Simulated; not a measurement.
Results of a calculation; reference values are marked as such.
Neutral neon, configuration [Ne] (the NIST ground configuration).

Level of theory: Dirac Kohn-Sham, HCTH/407, spin-unpolarised, spherical densities, point nucleus (a radial shooting solver on a logarithmic mesh with Libxc functionals).

Energy parts (eV):
part                     energy
total                 -3513.071
kinetic                3509.714
electron-nucleus      -8481.936
Hartree                1799.525
exchange-correlation   -340.375

Orbitals (lengths in bohr, moments of r in powers of bohr; r(max) is where P^2 peaks):
orbital,occ.,eigenvalue (eV),r(max),<r^4>,small-component weight
1s1/2,2,-829.9951,0.1028,0.002962,1.23e-03
2s1/2,2,-36.9291,0.6808,1.935,1.40e-04
2p1/2,2,-13.7968,0.6216,4.601,1.15e-04
2p3/2,4,-13.6933,0.6231,4.662,1.15e-04

The highest occupied level is 2p3/2 at -13.693 eV. The density falls to 0.001 e/bohr^3 at r = 2.97 bohr. Summed over all electrons, <r^2> = 9.696 bohr^2, which gives a Langevin (diamagnetic) susceptibility term of -7.68 x 10^-6 cm^3/mol.

Time and hardware: the run behind this took 0.06 s (wall time) on one thread (processor not recorded).
